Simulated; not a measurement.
Input (BHLYP/def2-TZVPD):

Input:
```yaml
crystal:
  periodic: [false, false, false]
  atoms:
    - {symbol: C, position_ang: [-2.13110195, -0.22597586, 0.03861572]}
    - {symbol: C, position_ang: [-0.65543000, -0.08573824, 0.00064284]}
    - {symbol: C, position_ang: [0.26733367, -0.95745589, -0.62924063]}
    - {symbol: C, position_ang: [1.53318540, -0.45514143, -0.41821869]}
    - {symbol: C, position_ang: [1.41792509, 0.77784075, 0.37201196]}
    - {symbol: C, position_ang: [0.10001640, 0.99375153, 0.62017864]}
    - {symbol: H, position_ang: [-2.48854845, -0.29788854, 1.07134120]}
    - {symbol: H, position_ang: [-2.46917949, -1.10772140, -0.50452064]}
    - {symbol: H, position_ang: [-2.61743225, 0.65492239, -0.39333778]}
    - {symbol: H, position_ang: [0.00847186, -1.85194702, -1.17372397]}
    - {symbol: H, position_ang: [2.46145742, -0.88252598, -0.76739162]}
    - {symbol: H, position_ang: [2.24815498, 1.38999656, 0.68915933]}
    - {symbol: H, position_ang: [-0.33449555, 1.81147864, 1.17453442]}
basis:
  gaussian:
    orbitals: def2-TZVPD
hamiltonian:
  xc: {name: BHLYP}
magnetization: {spin_polarized: true, initial_magnetization: 1}
output: {forces: true}
```

Output:

```
Functional definition: BHLYP
integrals: 0.23 GiB planned
1731 factors; their error is unknown
0.52 GiB of the device are held for the grids
1.88 GiB of device memory are held for the factors and their scratch space
mean field: 2.43 GiB planned
mean field evaluation 1: about -6325.0709 eV, gradient 3.9e1 eV
mean field evaluation 2: about -6327.1113 eV, gradient 3.3e1 eV
mean field evaluation 4: about -6332.6386 eV, gradient 1.8e0 eV
mean field evaluation 8: about -6332.6697 eV, gradient 2.1e-1 eV
mean field evaluation 16: about -6332.6907 eV, gradient 6.4e-3 eV
mean field evaluation 32: about -6332.6501 eV, gradient 1.7e0 eV
mean field -6332.69068167 eV, -232.7220900996 hartree, gradient 4.2e-5 eV, S^2 0.785751; 2 other end points of the search recorded, 0 dependent functions left out
the calculation of the forces begins
reference -6332.69088144 eV, -232.7220974408 hartree; 22, 21 occupied and 263, 264 virtual orbitals, 1731 factors
Total energy: -6332.69088144 eV, -232.7220974408 hartree
Atom 0 at    -2.131102    -0.225976     0.038616 Å, force    -0.154395     0.038509     0.040216 eV/Å
Atom 1 at    -0.655430    -0.085738     0.000643 Å, force     0.327011    -0.049417    -0.058171 eV/Å
Atom 2 at     0.267334    -0.957456    -0.629241 Å, force     0.081803     0.236659     0.142515 eV/Å
Atom 3 at     1.533185    -0.455141    -0.418219 Å, force    -0.255928    -0.014662     0.011630 eV/Å
Atom 4 at     1.417925     0.777841     0.372012 Å, force    -0.441392     0.003383     0.039871 eV/Å
Atom 5 at     0.100016     0.993752     0.620179 Å, force     0.393458    -0.179556    -0.146981 eV/Å
Atom 6 at    -2.488548    -0.297889     1.071341 Å, force     0.094900    -0.002366    -0.249855 eV/Å
Atom 7 at    -2.469179    -1.107721    -0.504521 Å, force     0.085883     0.207014     0.126528 eV/Å
Atom 8 at    -2.617432     0.654922    -0.393338 Å, force     0.124148    -0.220845     0.084366 eV/Å
Atom 9 at     0.008472    -1.851947    -1.173724 Å, force     0.073519     0.221234     0.133821 eV/Å
Atom 10 at     2.461457    -0.882526    -0.767392 Å, force    -0.236293     0.107788     0.088360 eV/Å
Atom 11 at     2.248155     1.389997     0.689159 Å, force    -0.213717    -0.150676    -0.077192 eV/Å
Atom 12 at    -0.334496     1.811479     1.174534 Å, force     0.121002    -0.197065    -0.135107 eV/Å
Dipole moment:    -0.122912    -0.005326     0.007631 e Å
```
